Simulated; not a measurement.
Reactions of ClH₃S₂Si (`SS[SiH2]Cl`).

Gas-phase electronic energies from the program, PBE0-D4/def2-TZVP geometries. CCSD(T)/CBS is the MP2 limit (def2-TZVPP, def2-QZVPP) plus CCSD(T) − MP2 in def2-TZVPP, frozen cores. This one scheme is used for every species. Functionals use def2-TZVPP. For Ge outer-core shells are correlated without core-valence functions, which leaves a few kJ/mol of doubt a bond. Scalar relativity is left out up to krypton. Each species was taken in one conformer, which may not be the lowest.

```json
{"reaction": "`SS[SiH2]Cl` + `S[SiH2]Cl` → `Cl[SiH2]S[SiH2]Cl` + `SS`", "PBE0-D4 (kcal/mol)": "-1.0", "CCSD/CBS(def2) (kcal/mol)": "-0.9", "PBE-D4 (kcal/mol)": "-0.6", "CCSD(T)/CBS(def2) (kcal/mol)": "-0.9"}
{"reaction": "`SS[SiH2]Cl` + `CN[SiH3]` → `CN([SiH3])[SiH2]Cl` + `SS`", "PBE0-D4 (kcal/mol)": "-1.1", "CCSD/CBS(def2) (kcal/mol)": "-3.1", "PBE-D4 (kcal/mol)": "-0.4", "CCSD(T)/CBS(def2) (kcal/mol)": "-2.9"}
{"reaction": "`SS[SiH2]Cl` + `C=CN[SiH3]` → `C=CN([SiH3])[SiH2]Cl` + `SS`", "PBE0-D4 (kcal/mol)": "3.8", "CCSD/CBS(def2) (kcal/mol)": "1.7", "PBE-D4 (kcal/mol)": "4.8", "CCSD(T)/CBS(def2) (kcal/mol)": "1.7"}
{"reaction": "`SS[SiH2]Cl` + `N[Si](Cl)(Cl)Cl` → `Cl[SiH2]N[Si](Cl)(Cl)Cl` + `SS`", "PBE0-D4 (kcal/mol)": "0.4", "CCSD/CBS(def2) (kcal/mol)": "-1.4", "PBE-D4 (kcal/mol)": "1.3", "CCSD(T)/CBS(def2) (kcal/mol)": "-1.0"}
{"reaction": "`SS[SiH2]Cl` + `C=CNC` → `C=CN(C)[SiH2]Cl` + `SS`", "PBE0-D4 (kcal/mol)": "-0.5", "CCSD/CBS(def2) (kcal/mol)": "-3.0", "PBE-D4 (kcal/mol)": "0.4", "CCSD(T)/CBS(def2) (kcal/mol)": "-2.8"}
{"reaction": "`SS[SiH2]Cl` + `CC[NH][GeH3]` → `CC[N]([GeH3])[SiH2]Cl` + `SS`", "PBE0-D4 (kcal/mol)": "-2.1", "CCSD/CBS(def2) (kcal/mol)": "-4.0", "PBE-D4 (kcal/mol)": "-1.2", "CCSD(T)/CBS(def2) (kcal/mol)": "-3.8"}
```

Largest T1 diagnostic: 0.012, for `C=CN[SiH3]`.

Wall times of runs on species here (4 to 16 atoms): PBE-D4/def2-TZVPP single point (14 runs), 0.65 to 8 s each on 2 to 4 threads, plus one NVIDIA H100 GPU for 3 of the runs; PBE0-D4/def2-TZVP vibrational analysis (11 runs), 11 s to 2.8 min each on 2 to 4 threads, plus one NVIDIA H100 GPU for 4 of the runs. They ran on various AMD EPYC, Arm Neoverse and Intel Xeon processors (where recorded). Some hosts and some GPUs were shared, so the times are rough. The program was a development build.
